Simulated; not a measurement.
An input meant for [AgCl4]- (AgCl₄⁻) (charge -1, singlet).

```yaml
crystal:
  periodic: [false, false, false]
  atoms:
    - {symbol: Ag, position_ang: [0.000310, -0.000202, 0.000016]}
    - {symbol: Cl, position_ang: [2.341465, -0.025475, 0.002657]}
    - {symbol: Cl, position_ang: [0.026042, 2.340943, 0.006865]}
    - {symbol: Cl, position_ang: [-2.340825, 0.026034, -0.002539]}
    - {symbol: Cl, position_ang: [-0.026992, -2.341300, -0.007000]}
basis:
  gaussian: {orbitals: def2-TZVPD}
total_charge: -1
hamiltonian: {xc: {name: HF}}
correlation: {method: mp2, frozen_orbitals: {Ag: 0}}
scf: {omitted_lower_state_checks: [starts]}
```

```sh
$ dft run in.yaml --threads 4 --pin off --events-out ev --progress --plain --max-ram 3916MiB
```

(1) Predict how the program answers.

## Answers

(1) The input was rejected before any iteration. Frozen orbitals are typed for one element alone, and the program wants a count for each (the count typed has to fit that element's core, too).
```
Functional definition: HF
Error: "frozen_orbitals" has no count for Cl
```

Timing: the run behind this (5 atoms in its input) lasted 0.05 s of wall time on 4 threads of Arm Neoverse V1. The host was shared with other jobs. The program was a development build.
